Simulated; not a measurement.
Input:

Input:
```yaml
crystal:
  periodic: [false, false, false]
  atoms:
    - {symbol: Si, position_ang: [-0.01469801, -0.50408292, -0.01115471]}
    - {symbol: O, position_ang: [-0.14847962, 1.01906834, 0.01640263]}
    - {symbol: H, position_ang: [1.39360918, -1.09538579, 0.02494486]}
basis:
  gaussian:
    orbitals: def2-TZVPD
hamiltonian:
  xc: {name: wB97X}
total_charge: -1
```

**Question.** Predict the final energy.

**Answer.** -365.34378 Eh (wB97X/def2-TZVPD). The basis has 92 functions.
